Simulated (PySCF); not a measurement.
Species: C4H7F2O (doublet state).
Z-matrix (Å and degrees, GFN2-xTB geometry), rows numbered from 1:
```
C 
C   1  1.4728
F   2  1.3967  1  108.81
C   2  1.5561  1  112.35  3  -118.28
F   4  1.3619  2  111.64  1    39.48
O   2  1.3876  1  115.50  3   122.23
C   6  1.4206  2  114.46  1   -59.18
H   1  1.0705  2  119.42  3    21.69
H   1  1.0710  2  118.80  3  -168.97
H   4  1.0922  2  108.64  1   -79.85
H   4  1.0933  2  108.98  1   158.80
H   7  1.0927  6  110.83  2   -63.23
H   7  1.0940  6  110.78  2    58.31
H   7  1.0867  6  105.63  2   177.76
```

The hyperfine couplings belong to this conformer and change with its torsions.

Identity: `FC[C@@](OC)(F)[CH2]` [radical].

Computed, not measured: PySCF 2.14.0, UKS B3LYP, pcH-1 on C F H O, non-relativistic, mean-field spin-orbit, GIAO. Isolated species at its GFN2-xTB geometry (one conformer only). A GFN2-xTB geometry isn't a minimum of the functional, and hyperfine couplings can be far from their values at a DFT geometry. The SCF solution wasn't tested for stability.

Q: Match the computed a_iso(13C) values +93.9, +36.1, -34.9, +5.6 MHz with the sites C1; C2; C4; C7.

A: 
| site | a_iso (MHz) | ρ(0) (bohr⁻³) | position | distance from C1 (Å) | spin population | largest \|T\| (MHz) |
| --- | --- | --- | --- | --- | --- | --- |
| C1 | +93.9 | +0.0835 | largest spin population | 0.00 | +1.07 | 164.9 |
| C2 | -34.9 | -0.0310 | 1 bond from C1 | 1.47 | -0.05 | 4.0 |
| C4 | +36.1 | +0.0321 | 2 bonds from C1 | 2.52 | +0.04 | 10.6 |
| C7 | +5.6 | +0.0050 | 3 bonds from C1 | 2.91 | +0.01 | 2.4 |

Q: Match the computed a_iso(19F) values +59.4, +23.2 MHz with the sites F3; F5.

A: 
```json
{"site": "F3", "a_iso (MHz)": "+23.2", "ρ(0) (bohr⁻³)": "+0.0055", "position": "2 bonds from C1", "distance from C1 (Å)": "2.33", "bound to": "C2", "spin population there": "-0.05", "largest |T| (MHz)": "27.2"}
{"site": "F5", "a_iso (MHz)": "+59.4", "ρ(0) (bohr⁻³)": "+0.0141", "position": "3 bonds from C1", "distance from C1 (Å)": "2.77", "bound to": "C4", "spin population there": "+0.04", "largest |T| (MHz)": "12.8"}
```

Q: The isotropic 1H couplings, averaged over equivalent nuclei, are -63.4, +12.1, -3.3, +0.8 MHz. Assign them to H8/H9; H10; H11; H12/H13/H14.

A: 
```csv
site,a_iso (MHz),ρ(0) (bohr⁻³),position,distance from C1 (Å),bound to,spin population there,largest |T| (MHz)
H8/H9,-63.4,-0.0142,"α, 1 bond from C1",1.07,C1,+1.07,40.6
H10,-3.3,-0.0007,"γ, 3 bonds from C1",2.92,C4,+0.04,6.1
H11,+12.1,+0.0027,"γ, 3 bonds from C1",3.41,C4,+0.04,4.8
H12/H13/H14,+0.8,+0.0002,4 bonds from C1,3.26,C7,+0.01,5.9
```

ρ(0) is the spin density at the nucleus and T the dipolar tensor; entries for several nuclei are means. The largest Mulliken spin population is on C1 (+1.07). The angles at C1 add up to 359.1°, so it is planar; its axial dipolar tensor and the negative couplings of its protons fit spin in a p orbital normal to that plane.

Means are taken over nuclei equivalent by connectivity, which assumes that they swap fast.

Hardware: one thread, Arm Neoverse V1 (aarch64), shared host with 32 logical CPUs at a one-minute load of 19. Cost: 45 s of wall time (grids of density and orbitals included), 0.98 GiB resident at most.
